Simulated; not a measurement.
Species: 2,2,2-trifluoroacetaldehyde, C₂HF₃O, charge 0, multiplicity 1. SMILES: O=CC(F)(F)F
Geometry: optimised at B3LYP-D3(BJ)/def2-TZVP.

Wanted: vertical ionisation energy (to the doublet state of charge +1; each state is the SCF solution reached for its spin), in eV. Open shells are spin-unrestricted. No spin-orbit coupling. Non-relativistic. 

```tsv
level	program	vertical ionisation energy (eV)
PBE/def2-TZVPD	unnamed code	11.07
B3LYP/def2-TZVPD	unnamed code	…
PBE0/def2-TZVPD	unnamed code	11.39
```

Problem. What belongs in the gaps?

Solution. 
- B3LYP/def2-TZVPD, vertical ionisation energy (eV): 11.48
